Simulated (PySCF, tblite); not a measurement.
Isomers of C7H11N2P. Level: GFN2-xTB in tblite, geometry and Hessian alike; calculated harmonic values, unscaled, isolated species. The method is semi-empirical: single wavenumbers can be off by several per cent or more. One conformer each.

Electronic energies: PBE0/pcSseg-1 single points on the GFN2-xTB geometries (PySCF, gas phase).

```
           SMILES  electronic energy, lowest = 0 (kcal/mol)
 c1nn(C2CCCC2)cp1                                       0.0
  C=Cc1pcnn1C(C)C                                      15.6
C=Cc1nn(C(C)C)cp1                                      12.8
   Cc1cncpc1N(C)C                                      12.6
 Cc1cc(N(C)C)pcn1                                       4.4
 CCc1nn(C2CC2)cp1                                      20.0
```

Q: How do GFN2-xTB zero-point energies change the relative energies?

A: 
| SMILES | ZPE (kcal/mol) | of it from modes above 1550 cm⁻¹ | electronic (kcal/mol) | with ZPE, lowest = 0 (kcal/mol) | lowest mode (cm⁻¹) | rings |
| --- | --- | --- | --- | --- | --- | --- |
| c1nn(C2CCCC2)cp1 | 109.0 | 47.5 | 0.0 | 0.0 | 24 | 2 |
| Cc1cc(N(C)C)pcn1 | 105.2 | 47.1 | 4.4 | 0.5 | 32 | 1 |
| Cc1cncpc1N(C)C | 105.8 | 47.1 | 12.6 | 9.4 | 71 | 1 |
| C=Cc1nn(C(C)C)cp1 | 105.9 | 50.5 | 12.8 | 9.7 | 35 | 1 |
| C=Cc1pcnn1C(C)C | 106.1 | 50.4 | 15.6 | 12.7 | 28 | 1 |
| CCc1nn(C2CC2)cp1 | 106.9 | 48.0 | 20.0 | 17.8 | 6i | 2 |

The zero-point energies span 3.8 kcal/mol, from `Cc1cc(N(C)C)pcn1` to `c1nn(C2CCCC2)cp1`. Slightly imaginary modes are left out of the zero-point energy: `CCc1nn(C2CC2)cp1` 6.4i cm⁻¹. The order is unchanged.

Q: And how do the electronic energies of GFN2-xTB itself compare?

A: `c1nn(C2CCCC2)cp1` 0.0; `Cc1cc(N(C)C)pcn1` 11.0; `Cc1cncpc1N(C)C` 16.7; `C=Cc1nn(C(C)C)cp1` 20.9; `C=Cc1pcnn1C(C)C` 21.7; `CCc1nn(C2CC2)cp1` 20.3 kcal/mol, lowest = 0. Against the energies above, taken from the same isomer `c1nn(C2CCCC2)cp1`, the largest difference is 8.1 kcal/mol.

Q: What do entropy and thermal enthalpy add at 298.15 K and 1 bar (rigid rotor, harmonic oscillator, one conformer each)?

A: 
| SMILES | point group | symmetry number | S (cal/(mol K)) | H − H(0) (kcal/mol) | ZPE + H − H(0) − TS (kcal/mol) |
| --- | --- | --- | --- | --- | --- |
| Cc1cncpc1N(C)C | C1 | 1 | 100.4 | 7.33 | 83.2 |
| C=Cc1nn(C(C)C)cp1 | Cs | 1 | 103.1 | 7.45 | 82.6 |
| C=Cc1pcnn1C(C)C | C1 | 1 | 103.1 | 7.40 | 82.7 |

Not tabulated: `c1nn(C2CCCC2)cp1` (lowest mode only 24 cm⁻¹); `Cc1cc(N(C)C)pcn1` (point group not settled); `CCc1nn(C2CC2)cp1` (lowest mode only 6i cm⁻¹).

Wall time of the runs with 21 atoms in the input, where recorded: PBE0/pcSseg-1 NMR shielding in PySCF (6 runs), 45 s to 3.4 min each. They ran on one thread of Arm Neoverse V2 (where recorded). Some hosts were shared with other jobs, which can slow a run.
